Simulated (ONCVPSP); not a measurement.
Varying the ONCV potential for Am

Base potential:

| Item | Value |
| --- | --- |
| Element | Am |
| Generator | ONCVPSP 4.0.1 |
| Type | optimised norm-conserving Vanderbilt (ONCV) |
| Functional | PBE |
| Relativity | scalar-relativistic |
| Frozen core | [Xe] 4f14 5d10 5f6 |
| Valence charge | 11 |
| Reference configuration | 6s2 6p6 6d1 7s1.5 7p0.5 |
| Partial waves | 6s+7s: rc 2.05 bohr, ncon 5, nbas 10, qcut 5.2 1/bohr, 2 projectors; 6p+7p: rc 2.65 bohr, ncon 3, nbas 6, qcut 5.3 1/bohr, 2 projectors; 6d: rc 3.95 bohr, ncon 4, nbas 9, qcut 4.3 1/bohr, 3 projectors, debl 0.5 Ha |
| Local potential | polynomial inside 1.30 bohr (lpopt 5, dvloc0 1 Ha) |
| Core correction | Teter function, fcfact 1.75, rcfact 1.8 |

All-electron outer shells of the reference configuration (PBE, scalar-relativistic, ld1.x):

```
shell  level (eV)  outermost node (bohr)  outermost maximum (bohr)
   5d     -116.44                   0.41                      0.75
   6s      -54.83                   0.73                      1.26
   6p      -26.12                   0.83                      1.50
   5f       -6.78                   0.41                      0.95
   7s       -4.94                   1.64                      3.27
   6d       -2.70                   1.00                      2.24
   7p       -1.48                   2.09                      4.75
```

Cutoffs, loose and tight: the cutoffs (Ha) at which the residual kinetic energy of the hardest occupied pseudo-wave falls to 1 and 0.1 mHa per electron. They do not see the model core or the augmentation charge, which bear on the density cutoff. Test errors are all-electron minus pseudo excitation energies from the reference, over the configurations 6s2 6p6 6d1 7s2 7p0; 6s2 6p6 6d1 7s1 7p0; 6s2 6p6 6d1 7s0 7p0; 6s2 6p6 6d1 7s1 7p1. A dash means not determined; rows that change the core or the reference have their own tests.

A true bound ghost makes a file unfit for plane-wave use even where its test errors are small: the radial tests pick states by their node count and pass the ghost by.

| change | outcome | cutoff, loose | cutoff, tight | bound ghosts | GHOST(+) flags above zero | largest test error (meV) |
| --- | --- | --- | --- | --- | --- | --- |
| base | generated | 12 Ha | 32 Ha | s | p, d | -75 |
| s: rc 1.44 | failed: ERROR pspot: first pseudo wave function has node, program will stop | – | – | – | – | – |
| s: rc 1.62 | failed: ERROR pspot: first pseudo wave function has node, program will stop | – | – | – | – | – |
| s: rc 2.14 | generated | 11 Ha | 16 Ha | s | p, d | -76 |
| s: rc 2.32 | generated | 11 Ha | 12 Ha | s | p, d | -79 |
| s: rc 2.54 | generated | 9.4 Ha | 11 Ha | s | p, d | -82 |
| s: rc 2.72 | generated | 8.4 Ha | 10 Ha | s | p, d | -83 |
| s: rc 2.98 | generated | 7.1 Ha | 9.6 Ha | s | p, d | -86 |

Task: What comes out with this change to the base: s: rc 1.94?

Result: outcome: generated; cutoff, loose: 13 Ha; cutoff, tight: 64 Ha; bound ghosts: s; GHOST(+) flags above zero: p, d; largest test error (meV): -75.

Reading the sweep of the s radius (base included, trends over the rows without a ghost): Bound ghosts are found at 1.94, 2.05, 2.14, 2.32, 2.54, 2.72, 2.98 bohr. Every judged row has one, so this setting neither creates nor removes them. The generation fails at 1.44, 1.62 bohr.

Run times: 9 timed runs behind this (2 unconverged or failed) lasted 0.51 to 12 s of wall time each (median 11 s), on one thread (processor not recorded).
